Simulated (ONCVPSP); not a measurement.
Debugging a pseudopotential input (Ca (Z = 20), ONCVPSP 4.0.1)

Command:

```bash
oncvpsp.x < Ca.dat > Ca.out
```

Input:

```
# ATOM AND REFERENCE CONFIGURATION
# atsym  z   nc   nv     iexc    psfile
  Ca 20.00    5    2        4      upf
#
#   n    l    f
    1    0    2.00
    2    0    2.00
    2    1    6.00
    3    0    2.00
    3    1    6.00
    4    0    1.00
    4    1    1.00
#
# PSEUDOPOTENTIAL AND OPTIMIZATION
# lmax
    2
#
#   l,   rc,      ep,       ncon, nbas, qcut
    0    3.30    0.00    4    8    2.40
    1    2.15    0.00    3    7    7.10
    2    2.65    0.18    4    7    3.70
#
# LOCAL POTENTIAL
# lloc, lpopt,  rc(5),   dvloc0
    4    4    1.35    0.00
#
# VANDERBILT-KLEINMAN-BYLANDER PROJECTORs
# l, nproj, debl
    0    3    1.90
    1    2    1.00
    2    2    3.70
#
# MODEL CORE CHARGE
# icmod, fcfact, rcfact
    3    2.50    1.10
#
# LOG DERIVATIVE ANALYSIS
# epsh1, epsh2, depsh
   -3.00    5.00    0.02
#
# OUTPUT GRID
# rlmax, drl
    6.00    0.01
#
# TEST CONFIGURATIONS
# ncnf
    4
# nvcnf
#   n    l    f
    3
    3    1    6.00
    4    0    2.00
    4    1    0.00
#
    3
    3    1    6.00
    4    0    1.00
    4    1    0.00
#
    3
    3    1    6.00
    4    0    0.00
    4    1    0.00
#
    3
    3    1    5.00
    4    0    2.00
    4    1    0.00
#
```

This is an input that runs to its end, with one change: 1 shell moved into the core by nc and nv alone. The unchanged file is no sound one. Note: no bound ghost flagged; GHOST(+) flagged for s at 67.2 eV, d at 496.2 eV.

Problem. How does the run end?

Solution. The program refuses the input: "test_data: negative ion, test configuration 1".

```
ONCVPSP  (Optimized Norm-Conservinng Vanderbilt PSeudopotential)
scalar-relativistic version 4.0.1

test_data: negative ion, test configuration   1
test_data: negative ion, test configuration   2
test_data: negative ion, test configuration   3
test_data: negative ion, test configuration   4
ERROR: test_data found   4 ERROR; stopping
```
